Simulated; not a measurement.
Polarisability of the terbium ion Tb+, [Xe] 4f9 6s1, at imaginary frequency. Calculated with a radial shooting solver on a logarithmic mesh with Libxc functionals: scalar-relativistic Kohn-Sham, exchange-only LDA, spin-polarised, spherical densities, finite nucleus; open shells are filled with parallel spins first (spin-orbit coupling, left out, can overturn this in heavy ions); Fermi nuclear charge, rms radius 5.06 fm. Response by self-consistent Sternheimer equations with the Hartree and adiabatic exchange-only LDA kernel, the relativistic mass of each level held fixed and spin-orbit coupling left out.

w (hartree),alpha1(iw) (bohr^3)
0.00266,71.03
0.0143,70.28
0.0360,66.45
0.0697,56.72
0.118,42.05
0.186,27.88
0.280,17.88
0.413,11.80
0.605,8.109
0.892,5.591
1.35,3.640
2.12,2.112
3.59,1.041
6.94,0.4012
17.5,0.09298

Static values: alpha1 = 71.06 bohr^3 (10.53 angstrom^3; uncoupled 123.3). C6 = 600.6, triple-dipole C9 = 29290 atomic units. One-pole (London) frequency 4 C6 / (3 alpha1^2) = 0.159 hartree, against 0.212 for minus the highest occupied eigenvalue.

The run behind this took 1.4 s (wall time) on one thread (processor not recorded).
